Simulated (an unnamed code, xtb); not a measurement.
## Relative energy of two isomers of C4H5NSe

We compare a, `Cc1c[se]cn1`, a singlet, with b, `Nc1ccc[se]1`, a singlet. Both are isolated molecules in the gas phase, relaxed with B3LYP-D3(BJ)/def2-SVP; the shapes shown needn't be the lowest conformers.

a (Å):

```yaml
atoms:
  - { symbol: C, position_ang: [-0.8990, -0.2167, -1.9008] }
  - { symbol: C, position_ang: [-0.4236, 0.6410, -0.7663] }
  - { symbol: C, position_ang: [-0.6975, 0.4240, 0.5591] }
  - { symbol: C, position_ang: [0.7152, 2.4212, -0.0207] }
  - { symbol: N, position_ang: [0.3548, 1.7455, -1.0588] }
  - { symbol: Se, position_ang: [0.0918, 1.7356, 1.6310] }
  - { symbol: H, position_ang: [-1.5022, 0.3782, -2.6055] }
  - { symbol: H, position_ang: [-0.0414, -0.6146, -2.4672] }
  - { symbol: H, position_ang: [-1.5058, -1.0597, -1.5424] }
  - { symbol: H, position_ang: [-1.2887, -0.3860, 0.9826] }
  - { symbol: H, position_ang: [1.3321, 3.3228, -0.0592] }
```

b (Å):

```xyz
11

C    -0.3954    0.7151   -1.4659
C    -1.0392    1.2080   -0.3568
C    -0.4678    0.8158    0.8997
C     0.6336    0.0156    0.8283
N    -0.7503    0.8508   -2.7988
Se    1.0746   -0.3719   -0.9623
H     0.0200    0.9152   -3.4569
H    -1.4442    1.5731   -2.9689
H    -1.9156    1.8556   -0.4346
H    -0.8810    1.1498    1.8545
H     1.2374   -0.3786    1.6432
```

Quicker runs give these differences E(b) − E(a): GFN2-xTB +12.9 kcal/mol; HF/STO-3G +12.8 kcal/mol (at GFN2-xTB geometries); r2SCAN-D4/def2-SVP +4.6 kcal/mol (at GFN2-xTB geometries).

Question: Estimate E(b) − E(a) at the level CCSD(T)/def2-SVP + ΔMP2/def2-TZVPP.

Answer: Calculated at CCSD(T)/def2-SVP + ΔMP2/def2-TZVPP: E(b) − E(a) = +6.1 kcal/mol, so structure a lies lower.

The same difference at several levels:

```
                             level               geometry  E(b) − E(a) (kcal/mol)  departure from the last row (kcal/mol)  job, with rough time for the two
                          GFN2-xTB               GFN2-xTB                     +12.9                                    +6.8                      optimisation
                         HF/STO-3G               GFN2-xTB                     +12.8                                    +6.7               single point, 1.3 s
                r2SCAN-D4/def2-SVP               GFN2-xTB                      +4.6                                    −1.6               single point, 5.9 s
             B3LYP-D3(BJ)/def2-SVP  B3LYP-D3(BJ)/def2-SVP                      +5.7                                    −0.4             optimisation, 1.9 min
                       HF/def2-SVP  B3LYP-D3(BJ)/def2-SVP                      +5.0                                    −1.1           part of the CCSD(T) run
                      MP2/def2-SVP  B3LYP-D3(BJ)/def2-SVP                      +7.6                                    +1.5           part of the CCSD(T) run
                  CCSD(T)/def2-SVP  B3LYP-D3(BJ)/def2-SVP                      +8.4                                    +2.3                      single point
CCSD(T)/def2-SVP + ΔMP2/def2-TZVPP  B3LYP-D3(BJ)/def2-SVP                      +6.1                                                     single point, 1.8 min
```

As drawn, b has 1 C–N, 2 C∷C, 2 N–H in place of 1 C–C, 2 C∷N, 2 C–H (∷ is an aromatic bond).

The levels shown agree on the order. The largest departure from CCSD(T)/def2-SVP + ΔMP2/def2-TZVPP is that of GFN2-xTB, 6.8 kcal/mol. The last row adds to CCSD(T) the change of the MP2 difference between the two basis sets, here −2.3 kcal/mol.

With thermal terms from frequencies at re-optimised GFN2-xTB minima (ideal gas, soft modes damped towards free rotors, one conformer each, 298.15 K, 1 atm): the zero-point term adds −0.1 kcal/mol; ΔH is +6.1 and ΔG +6.4 kcal/mol.

The correlated steps freeze 14 core orbitals; the filled d shell of Se is correlated, in a basis made for valence electrons. Run with the unnamed code, xtb 6.7.1; the last row on 2 threads of Intel(R) Xeon(R) Processor @ 2.70GHz on a shared host.
